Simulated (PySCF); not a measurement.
A calculated (TPSS, PySCF 2.14, aug-cc-pwCVTZ-X2C, scalar relativity by spin-free X2C-1e) atom or ion has these occupied shells.

```json
{"shell": "1s β", "electrons": "1", "orbital energy (eV)": "-103722.2", "rms radius, mean of both spins (bohr)": "0.0163"}
{"shell": "1s α", "electrons": "1", "orbital energy (eV)": "-103722.2", "rms radius, mean of both spins (bohr)": "0.0163"}
{"shell": "2s β", "electrons": "1", "orbital energy (eV)": "-19056.7", "rms radius, mean of both spins (bohr)": "0.0661"}
{"shell": "2s α", "electrons": "1", "orbital energy (eV)": "-19056.7", "rms radius, mean of both spins (bohr)": "0.0661"}
{"shell": "2p β", "electrons": "3", "orbital energy (eV)": "-16173.7", "rms radius, mean of both spins (bohr)": "0.0617"}
{"shell": "2p α", "electrons": "3", "orbital energy (eV)": "-16173.7", "rms radius, mean of both spins (bohr)": "0.0617"}
{"shell": "3s β", "electrons": "1", "orbital energy (eV)": "-4731.3", "rms radius, mean of both spins (bohr)": "0.168"}
{"shell": "3s α", "electrons": "1", "orbital energy (eV)": "-4731.3", "rms radius, mean of both spins (bohr)": "0.168"}
{"shell": "3p β", "electrons": "3", "orbital energy (eV)": "-3915.7", "rms radius, mean of both spins (bohr)": "0.173"}
{"shell": "3p α", "electrons": "3", "orbital energy (eV)": "-3915.7", "rms radius, mean of both spins (bohr)": "0.173"}
{"shell": "3d β", "electrons": "5", "orbital energy (eV)": "-3108.1", "rms radius, mean of both spins (bohr)": "0.158"}
{"shell": "3d α", "electrons": "5", "orbital energy (eV)": "-3108.1", "rms radius, mean of both spins (bohr)": "0.158"}
{"shell": "4s β", "electrons": "1", "orbital energy (eV)": "-1163.1", "rms radius, mean of both spins (bohr)": "0.365"}
{"shell": "4s α", "electrons": "1", "orbital energy (eV)": "-1163.1", "rms radius, mean of both spins (bohr)": "0.365"}
{"shell": "4p β", "electrons": "3", "orbital energy (eV)": "-894.20", "rms radius, mean of both spins (bohr)": "0.391"}
{"shell": "4p α", "electrons": "3", "orbital energy (eV)": "-894.20", "rms radius, mean of both spins (bohr)": "0.391"}
{"shell": "4d β", "electrons": "5", "orbital energy (eV)": "-592.17", "rms radius, mean of both spins (bohr)": "0.413"}
{"shell": "4d α", "electrons": "5", "orbital energy (eV)": "-592.16", "rms radius, mean of both spins (bohr)": "0.413"}
{"shell": "4f β", "electrons": "7", "orbital energy (eV)": "-272.88", "rms radius, mean of both spins (bohr)": "0.420"}
{"shell": "4f α", "electrons": "7", "orbital energy (eV)": "-272.88", "rms radius, mean of both spins (bohr)": "0.420"}
{"shell": "5s β", "electrons": "1", "orbital energy (eV)": "-243.05", "rms radius, mean of both spins (bohr)": "0.777"}
{"shell": "5s α", "electrons": "1", "orbital energy (eV)": "-243.05", "rms radius, mean of both spins (bohr)": "0.777"}
{"shell": "5p β", "electrons": "3", "orbital energy (eV)": "-162.45", "rms radius, mean of both spins (bohr)": "0.874"}
{"shell": "5p α", "electrons": "3", "orbital energy (eV)": "-162.44", "rms radius, mean of both spins (bohr)": "0.874"}
{"shell": "5d β", "electrons": "5", "orbital energy (eV)": "-70.591", "rms radius, mean of both spins (bohr)": "1.06"}
{"shell": "5d α", "electrons": "5", "orbital energy (eV)": "-70.573", "rms radius, mean of both spins (bohr)": "1.06"}
{"shell": "6s β", "electrons": "1", "orbital energy (eV)": "-36.237", "rms radius, mean of both spins (bohr)": "1.78"}
{"shell": "6s α", "electrons": "1", "orbital energy (eV)": "-36.203", "rms radius, mean of both spins (bohr)": "1.78"}
{"shell": "6p β", "electrons": "3", "orbital energy (eV)": "-18.178", "rms radius, mean of both spins (bohr)": "2.21"}
{"shell": "6p α", "electrons": "3", "orbital energy (eV)": "-18.079", "rms radius, mean of both spins (bohr)": "2.21"}
{"shell": "7s β", "electrons": "1", "orbital energy (eV)": "-3.967", "rms radius, mean of both spins (bohr)": "4.89"}
{"shell": "7p α", "electrons": "1", "orbital energy (eV)": "-1.874", "rms radius, mean of both spins (bohr)": "7.01"}
```

(1) Name the element and its charge.

Answers

(1) Ra (radium, neutral), in [Rn] 7s1 7p1, 7s spin antiparallel (an excited configuration).
